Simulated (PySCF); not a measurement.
A PySCF script (with the pyscf-properties extension) for the NMR shieldings of SMILES C([AsH]B)(C)C, C₃H₁₀AsB, on a PBE0-D3(BJ)/def2-SVP geometry:

```python
import basis_set_exchange as bse
import numpy as np
from pyscf import gto, dft
from pyscf.prop import nmr

atoms = """
B     2.502144    0.262988   -0.503803
As    1.105769   -0.137711    0.819893
C    -0.592307   -0.389676   -0.187869
C    -1.620963   -1.063104    0.707251
C    -1.064664    0.961498   -0.702412
H     3.640502   -0.070436   -0.278374
H     2.257246    0.985459   -1.440934
H     1.438395   -1.568466    1.197116
H    -0.368877   -1.045918   -1.043194
H    -1.281510   -2.050058    1.057306
H    -2.567331   -1.211394    0.160607
H    -1.841019   -0.448582    1.595290
H    -1.287719    1.649305    0.129241
H    -0.314332    1.443759   -1.347254
H    -1.986955    0.844308   -1.295336
"""
names = dict.fromkeys(["B", "As", "C", "H"], "pcSseg-1")
basis = {el: gto.basis.parse(bse.get_basis(n, elements=[el], fmt="nwchem")) for el, n in names.items()}
mol = gto.M(atom=atoms, basis=basis, charge=0, verbose=0)
mf = dft.RKS(mol, xc="PBE0")
mf.grids.level = 2
mf.grids.alignment = dft.numint.BLKSIZE   # the property module wants whole blocks of grid points
mf.conv_tol = 1e-9
mf.kernel()

calc = nmr.RKS(mf)   # GIAO
C = mf.mo_coeff
Co = C[:, mf.mo_occ > 0]
resp = mf.gen_response(singlet=True, hermi=2)
def vind(x):   # induced exchange potential for any number of trial vectors
    d = np.einsum("pi,xij,qj->xpq", C, 2 * x.reshape(-1, C.shape[1], Co.shape[1]), Co, optimize=True)
    return np.einsum("xpq,pi,qj->xij", resp(d - d.transpose(0, 2, 1)), C, Co, optimize=True).ravel()
mo1, _ = nmr.rhf.solve_mo1(calc, with_cphf=vind)
sigma = calc.kernel(mo1)
for i, s in enumerate(sigma):   # ppm
    print("%2d %-2s %9.2f" % (i, mol.atom_pure_symbol(i), np.trace(s) / 3))
```

Q: Give the expected output.

A: 
```
 0 B       2.09
 1 As   1400.87
 2 C     159.51
 3 C     159.32
 4 C     162.91
 5 H      21.90
 6 H      21.94
 7 H      26.82
 8 H      28.59
 9 H      30.09
10 H      29.97
11 H      30.17
12 H      30.20
13 H      29.32
14 H      29.93
```

These numbers come from an equivalent density-fitted implementation of the same equations, which agrees with the script to about 0.01 ppm for H and up to a few tenths of a ppm for heavy atoms, so last digits may differ.

Relativistic effects, spin–orbit coupling among them, are left out; they matter for As and for the light atoms bonded to it.

Size and cost of the density-fitted run: 159 basis functions, 26 s wall time on 1 thread of an Arm Neoverse V1, shared host; peak memory 0.94 GiB.
